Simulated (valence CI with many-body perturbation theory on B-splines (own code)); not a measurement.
**Fr⁴⁶⁺: key properties**

Method: configuration interaction combined with many-body perturbation theory (CI+MBPT): five valence electrons over a frozen Dirac-Fock core [Kr], a basis of 7 s, 7 p, 8 d, 6 f, 4 g, 1 h functions for each j, with the one-electron correlation potential Σ1, the two-electron term Σ2, the three-electron term Σ3, Breit, model QED; selected CI, second order for the rest, scaled by the run's own slope (own B-spline code, finite nucleus).

The last digits are not significant, and no measured levels were compared; by estimate large intervals hold to a few tenths of a per cent, small ones and those within an open d or f shell to about a per cent. Excitations out of the core, of the other parity, are not computed and may begin above about 167 eV (a cautious bound); beyond it only levels of the ground parity were kept, without lifetimes.

Levels are named by their leading jj configuration (3d3/2^4 stands for four electrons in 3d with j = 3/2), which in mixed levels can hold well under half, so a name can repeat and another be missing.

Rates and lifetimes use the calculated energies. Strong lines usually hold to 10 to 20 %, long lifetimes can be off by a factor of two.

**Question.** What is the ground level?

**Answer.** (4d3/2^4 4d5/2) J=5/2, composition 26 % 4d5 2D + 24 % 4d5 4P + 19 % 4d5 2F, g = 1.262.

**Question.** What is the ionisation energy?

**Answer.** 2451.2 eV; NIST lists 2450 ± 4 eV (theoretical).

**Question.** How well does LS coupling describe the low levels?

**Answer.** Among the lowest 20 levels the leading LS term, summed over configurations, holds 49 % on average. For single configurations the figures are 49 % in LS and 98 % in jj coupling. Terms mix most in the J = 5/2 level at 0.00 eV, where the leading one holds 26 %.

Time and hardware: the calculation behind this took 8.2 min of wall time on one thread of Intel Xeon at 2.3 GHz. The host was shared with other jobs.
